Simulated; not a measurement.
Species: P6+. Configuration: [He] 2s2 2p5.

Calculated with a radial shooting solver on a logarithmic mesh with Libxc functionals: scalar-relativistic Kohn-Sham, PBEsol, spin-polarised, spherical densities, finite nucleus; open shells are filled with parallel spins first; Fermi nuclear charge, rms radius 3.1889 fm.

Energy parts (eV):
| part | energy |
|---|---|
| total | -8891.952 |
| kinetic | 8923.401 |
| electron-nucleus | -20106.683 |
| Hartree | 2813.906 |
| exchange-correlation | -522.576 |

Orbitals (lengths in bohr, moments of r in powers of bohr):
orbital  occ.  eigenvalue (eV)      <r^4>     <r>
1s up       1        -2217.295  0.0005403  0.1037
1s down     1        -2215.344  0.0005383  0.1036
2s up       1        -292.9073     0.1568  0.5013
2s down     1        -289.3807     0.1599  0.5033
2p up       3        -245.9108     0.1396  0.4577
2p down     2        -241.9056     0.1441  0.4607
3s up       0         -91.4492      7.348   1.397
3s down     0         -90.7490      7.511   1.405

The highest occupied level is 2p down at -241.91 eV. For comparison, the ionisation energy in NIST's Atomic Spectra Database is 263.6 eV (semi-empirical). In exact Kohn-Sham theory the highest level is minus the ionisation energy, but local and semilocal functionals leave it too shallow, through self-interaction and a potential that decays too fast; potentials with the right tail come closer. Spin moment in Bohr magnetons: 1. Summed over all electrons, <r^2> = 1.931 bohr^2, which gives a Langevin (diamagnetic) susceptibility term of -1.53 x 10^-6 cm^3/mol. The density falls to 0.001 e/bohr^3 at r = 1.55 bohr.

Run time: the calculation behind this took 0.07 s (wall time) on one thread of Arm Neoverse V2. The host was shared with other jobs.
